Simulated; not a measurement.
Results of a calculation; reference values are marked as such.
All-electron atom: the ruthenium ion Ru2+ in [Kr] 4d6. Code: a radial shooting solver on a logarithmic mesh with Libxc functionals. Model: scalar-relativistic Kohn-Sham, PW91, spin-polarised, spherical densities, point nucleus; open shells are filled with parallel spins first (spin-orbit coupling, left out, can overturn this in heavy ions).

Local quantities along the radius. ELF = 1/(1 + alpha^2) is the electron localisation function; alpha = (tau - tau_W)/tau_unif compares the Pauli kinetic energy density with that of the uniform gas (summed over spins); r v_xc is r times the local exchange-correlation potential of spin up (hartree bohr); 4 pi r^2 rho is in e/bohr. tau is taken from the large components.

| r (bohr) | ELF | alpha | r v_xc | 4 pi r^2 rho |
|---|---|---|---|---|
| 0.001502 | 1.000 | 0.02195 | -0.1058 | 2.029 |
| 0.001707 | 1.000 | 0.02208 | -0.1124 | 2.539 |
| 0.001956 | 1.000 | 0.02236 | -0.1206 | 3.214 |
| 0.002241 | 0.999 | 0.02279 | -0.1300 | 4.055 |
| 0.002567 | 0.999 | 0.02340 | -0.1408 | 5.097 |
| 0.002941 | 0.999 | 0.02422 | -0.1530 | 6.380 |
| 0.003343 | 0.999 | 0.02522 | -0.1658 | 7.848 |
| 0.00383 | 0.999 | 0.02657 | -0.1810 | 9.726 |
| 0.004387 | 0.999 | 0.02830 | -0.1979 | 11.98 |
| 0.005027 | 0.999 | 0.03049 | -0.2166 | 14.65 |
| 0.005759 | 0.999 | 0.03328 | -0.2369 | 17.77 |
| 0.006545 | 0.999 | 0.03663 | -0.2577 | 21.13 |
| 0.007499 | 0.998 | 0.04120 | -0.2814 | 25.14 |
| 0.008591 | 0.998 | 0.04719 | -0.3066 | 29.56 |
| 0.009843 | 0.997 | 0.05517 | -0.3330 | 34.27 |
| 0.01119 | 0.996 | 0.06525 | -0.3587 | 38.84 |
| 0.01282 | 0.994 | 0.07994 | -0.3864 | 43.62 |
| 0.01468 | 0.990 | 0.1007 | -0.4139 | 48.03 |
| 0.01682 | 0.983 | 0.1309 | -0.4405 | 51.74 |
| 0.01927 | 0.970 | 0.1757 | -0.4652 | 54.42 |
| 0.02191 | 0.946 | 0.2388 | -0.4861 | 55.75 |
| 0.0251 | 0.896 | 0.3405 | -0.5049 | 55.78 |
| 0.02875 | 0.803 | 0.4958 | -0.5201 | 54.48 |
| 0.03294 | 0.657 | 0.7229 | -0.5319 | 52.24 |
| 0.03774 | 0.490 | 1.019 | -0.5414 | 49.76 |
| 0.04289 | 0.370 | 1.305 | -0.5500 | 48.03 |
| 0.04914 | 0.312 | 1.485 | -0.5633 | 47.75 |
| 0.0563 | 0.330 | 1.425 | -0.5921 | 49.73 |
| 0.06451 | 0.420 | 1.176 | -0.6468 | 54.04 |
| 0.0739 | 0.554 | 0.8969 | -0.7187 | 59.88 |
| 0.08399 | 0.672 | 0.6991 | -0.7850 | 65.36 |
| 0.09623 | 0.748 | 0.5805 | -0.8420 | 69.23 |
| 0.1102 | 0.766 | 0.5522 | -0.8792 | 69.41 |
| 0.1263 | 0.720 | 0.6233 | -0.8945 | 65.36 |
| 0.1447 | 0.592 | 0.8303 | -0.8900 | 58.20 |
| 0.1645 | 0.423 | 1.167 | -0.8748 | 51.00 |
| 0.1884 | 0.304 | 1.512 | -0.8624 | 45.81 |
| 0.2159 | 0.312 | 1.484 | -0.8937 | 45.07 |
| 0.2473 | 0.445 | 1.117 | -0.9976 | 48.36 |
| 0.2834 | 0.623 | 0.7782 | -1.103 | 52.77 |
| 0.3221 | 0.734 | 0.6013 | -1.177 | 54.47 |
| 0.369 | 0.776 | 0.5368 | -1.202 | 51.09 |
| 0.4227 | 0.746 | 0.5842 | -1.171 | 42.47 |
| 0.4843 | 0.609 | 0.8009 | -1.093 | 31.36 |
| 0.5549 | 0.358 | 1.339 | -0.9924 | 21.49 |
| 0.6306 | 0.198 | 2.010 | -0.9054 | 15.66 |
| 0.7225 | 0.222 | 1.872 | -0.9079 | 13.45 |
| 0.8278 | 0.453 | 1.099 | -1.057 | 13.71 |
| 0.9484 | 0.690 | 0.6698 | -1.162 | 14.20 |
| 1.078 | 0.767 | 0.5518 | -1.213 | 13.57 |
| 1.235 | 0.754 | 0.5716 | -1.213 | 11.53 |
| 1.415 | 0.680 | 0.6859 | -1.169 | 8.733 |
| 1.621 | 0.556 | 0.8936 | -1.093 | 5.978 |
| 1.857 | 0.404 | 1.216 | -0.9933 | 3.754 |
| 2.111 | 0.267 | 1.658 | -0.8833 | 2.259 |
| 2.418 | 0.153 | 2.352 | -0.7517 | 1.224 |
| 2.77 | 0.078 | 3.450 | -0.6145 | 0.6093 |
| 3.174 | 0.034 | 5.359 | -0.4995 | 0.2741 |
| 3.636 | 0.012 | 9.009 | -0.4703 | 0.1095 |
| 4.133 | 0.004 | 16.12 | -0.5803 | 0.04027 |
| 4.735 | 0.001 | 34.59 | -0.4227 | 0.01128 |
| 5.425 | 0.000 | 89.76 | -0.09733 | 0.002420 |

On this mesh the ELF has minima near r = 0.049, 0.19, 0.63 bohr, which separate the shells, and maxima near 0.11 (0.77), 0.37 (0.78), 1.1 (0.77).

Self-consistent cycle (total energy in hartree, residual of the potential): 1: -4525.718823, 7e+00; 2: -4529.521917, 4e+00; 3: -4530.646210, 5e-01; 4: -4530.656323, 4e-01; 5: -4530.673464, 3e-02; 6: -4530.673479, 6e-03; 7: -4530.673455, 1e-03; 8: -4530.673453, 1e-05; 9: -4530.673453, 8e-06; 10: -4530.673453, 4e-06; 11: -4530.673453, 2e-06; 12: -4530.673453, 4e-08; 13: -4530.673453, 1e-08; 14: -4530.673453, 3e-09.

Cost: the run behind this took 0.2 s of wall time on one thread of AMD EPYC 7R43. The host was shared with other jobs, which can slow a run.
